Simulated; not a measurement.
Results of a calculation; reference values are marked as such.
All-electron atom: Si10+ in [He] 2s2 (the NIST ground configuration). Level of theory: non-relativistic Kohn-Sham, HCTH/407, spin-polarised, spherical densities, point nucleus (a radial shooting solver on a logarithmic mesh with Libxc functionals).

Local quantities along the radius. ELF = 1/(1 + alpha^2) is the electron localisation function; alpha = (tau - tau_W)/tau_unif compares the Pauli kinetic energy density with that of the uniform gas (summed over spins); -r V(r) is the screened charge that the Kohn-Sham potential of spin up presents (atomic units); s = |grad rho|/(2 (3 pi^2)^(1/3) rho^(4/3)) is the reduced gradient; r v_xc is r times the local exchange-correlation potential of spin up (hartree bohr).

r (bohr)	ELF	alpha	-r V(r)	s	r v_xc
0.003946	1.000	3.155e-06	13.91	0.3845	-0.03976
0.004343	1.000	3.873e-06	13.90	0.3859	-0.04468
0.004781	1.000	4.760e-06	13.89	0.3875	-0.05006
0.005305	1.000	5.962e-06	13.88	0.3894	-0.05644
0.005839	1.000	7.352e-06	13.87	0.3914	-0.06288
0.006428	1.000	9.081e-06	13.86	0.3936	-0.06990
0.007075	1.000	0.00001124	13.84	0.3960	-0.07754
0.007788	1.000	0.00001394	13.83	0.3986	-0.08585
0.008573	1.000	0.00001733	13.81	0.4016	-0.09487
0.009437	1.000	0.00002161	13.79	0.4049	-0.1046
0.01039	1.000	0.00002701	13.77	0.4085	-0.1152
0.01153	1.000	0.00003452	13.75	0.4129	-0.1276
0.01269	1.000	0.00004346	13.72	0.4174	-0.1400
0.01397	1.000	0.00005492	13.70	0.4225	-0.1534
0.01537	1.000	0.00006970	13.66	0.4281	-0.1677
0.01692	1.000	0.00008888	13.63	0.4344	-0.1830
0.01863	1.000	0.0001139	13.60	0.4414	-0.1993
0.0205	1.000	0.0001469	13.56	0.4493	-0.2167
0.02257	1.000	0.0001906	13.51	0.4581	-0.2351
0.02504	1.000	0.0002547	13.46	0.4689	-0.2561
0.02757	1.000	0.0003355	13.41	0.4802	-0.2765
0.03035	1.000	0.0004459	13.36	0.4930	-0.2978
0.0334	1.000	0.0005982	13.29	0.5074	-0.3199
0.03677	1.000	0.0008110	13.23	0.5238	-0.3426
0.04047	1.000	0.001112	13.16	0.5426	-0.3658
0.04455	1.000	0.001546	13.09	0.5640	-0.3892
0.04904	1.000	0.002179	13.01	0.5886	-0.4126
0.05441	1.000	0.003217	12.92	0.6196	-0.4376
0.0599	1.000	0.004696	12.84	0.6530	-0.4600
0.06593	1.000	0.006993	12.75	0.6919	-0.4812
0.07258	1.000	0.01064	12.66	0.7376	-0.5007
0.07989	1.000	0.01660	12.57	0.7914	-0.5176
0.08794	0.999	0.02661	12.47	0.8550	-0.5311
0.0968	0.998	0.04394	12.37	0.9307	-0.5395
0.1066	0.994	0.07497	12.27	1.020	-0.5407
0.1182	0.981	0.1391	12.14	1.136	-0.5307
0.1301	0.939	0.2551	12.02	1.260	-0.5083
0.1433	0.811	0.4823	11.89	1.395	-0.4732
0.1577	0.538	0.9274	11.75	1.527	-0.4301
0.1736	0.244	1.758	11.61	1.619	-0.3874
0.1911	0.094	3.096	11.47	1.602	-0.3456
0.2103	0.045	4.615	11.30	1.403	-0.2750
0.2315	0.035	5.247	11.12	1.032	-0.1892
0.2569	0.054	4.187	11.15	0.6140	-0.3271
0.2828	0.134	2.546	11.12	0.3860	-0.4076
0.3113	0.372	1.298	11.12	0.3293	-0.5104
0.3426	0.731	0.6061	11.10	0.3846	-0.5875
0.3771	0.930	0.2737	11.04	0.4972	-0.6240
0.4151	0.985	0.1227	10.98	0.6398	-0.6518
0.457	0.997	0.05515	10.92	0.8069	-0.6810
0.503	0.999	0.02486	10.86	1.004	-0.6860
0.5582	1.000	0.01049	10.75	1.267	-0.6321
0.6144	1.000	0.004711	10.60	1.573	-0.5260
0.6763	1.000	0.002090	10.46	1.970	-0.4146
0.7444	1.000	0.0009078	10.39	2.499	-0.3605
0.8195	1.000	0.0003827	10.39	3.233	-0.3767
0.902	1.000	0.0001554	10.43	4.294	-0.4233
0.9929	1.000	0.00006055	10.45	5.881	-0.4438
1.093	1.000	0.00002253	10.40	8.340	-0.3995
1.213	1.000	7.294e-06	10.29	12.71	-0.2915
1.335	1.000	2.425e-06	10.18	19.59	-0.1821
1.469	1.000	7.545e-07	10.10	31.61	-0.09601
1.617	1.000	2.174e-07	10.04	53.66	-0.04146

On this mesh the ELF has minima near r = 0.23 bohr, which separate the shells.

Self-consistent cycle (total energy in hartree, residual of the potential): 1: -223.479975, 7e+00; 2: -223.633810, 5e+00; 3: -223.774953, 5e-02; 4: -223.775010, 9e-03; 5: -223.775012, 5e-04; 6: -223.775012, 1e-05; 7: -223.775012, 3e-06; 8: -223.775012, 7e-07; 9: -223.775012, 2e-08; 10: -223.775012, 1e-08; 11: -223.775012, 6e-09; 12: -223.775012, 2e-10.

The calculation behind this took 0.06 s of wall time on one thread of Arm Neoverse V2. The host was shared, so the time is rough.
